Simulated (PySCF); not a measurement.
C5H8N2OS.
Bonds: C1–C2, C2–O3, O3–C4, C4–C5, C5–N6 (aromatic), N6–C7 (aromatic), C7–S8 (aromatic), S8–N9 (aromatic), C5–N9 (aromatic). Hydrogens: H10, H11, H12 on C1; H13, H14 on C2; H15, H16 on C4; H17 on C7.

Computed geometry: GFN2-xTB, gas phase.

Problem. List the bond lengths, angles and torsions at this level.

Solution. 
```csv
bond,length (Å),order
C1–C2,1.520,single
C2–O3,1.416,single
O3–C4,1.404,single
C4–C5,1.500,single
C5–N6,1.353,aromatic
N6–C7,1.288,aromatic
C7–S8,1.730,aromatic
S8–N9,1.630,aromatic
C5–N9,1.308,aromatic
"C1–H10, C1–H11, C1–H12",1.086,single
"C2–H13, C2–H14",1.100,single
C4–H15,1.092,single
C4–H16,1.101,single
C7–H17,1.070,single
```

Bonds in one row agree within 0.01 Å and their mean is given. Orders are formal, as drawn. A selection of angles:
```csv
angle,degrees
C2–C1–H10,109.9
H10–C1–H11,109.3
C1–C2–O3,108.3
C1–C2–H13,110.6
O3–C2–H13,110.1
H13–C2–H14,108.0
C2–O3–C4,114.4
O3–C4–C5,112.5
O3–C4–H15,106.2
O3–C4–H16,110.7
C5–C4–H15,108.1
C5–C4–H16,109.3
H15–C4–H16,110.0
C4–C5–N6,120.5
C4–C5–N9,122.1
N6–C5–N9,117.3
C5–N6–C7,109.7
N6–C7–S8,112.1
N6–C7–H17,124.7
S8–C7–H17,123.2
C7–S8–N9,90.6
C5–N9–S8,110.3
```

Dihedral angles: C1–C2–O3–C4 177° (antiperiplanar); C2–O3–C4–C5 -75° (synclinal); O3–C4–C5–N6 -108° (anticlinal). The mirror-image conformer, all signs reversed, is as good.

Of the pairs four or more bonds apart, N9···H13 is among the closest relative to their van der Waals radii: 2.35 Å, 85 % of the sum of Bondi's values. O3 (ether oxygen) is bent (angle 114.4°). The 5-membered ring C5–N6–C7–S8–N9 has internal angles of 90.6° to 117.3° (sum 540°, against 540° for a flat polygon); it is planar, 0.00 Å rms from its mean plane, widest ring torsion 0°. The 3 C–N bonds span 1.288 Å (N6–C7, aromatic) to 1.353 Å (C5–N6, aromatic), a spread of 0.065 Å.

Point group: C1 (no symmetry element, even within 0.4 Å). GFN2-xTB frequencies: not computed here. One conformer, not necessarily the lowest.

Cost: the PBE0/pcSseg-1 NMR shielding run behind this (17 atoms in its input) took 54 s of wall time on one thread of Intel Xeon Platinum 8259CL, with a peak memory of 0.88 GiB. The host was shared, so the time is rough.
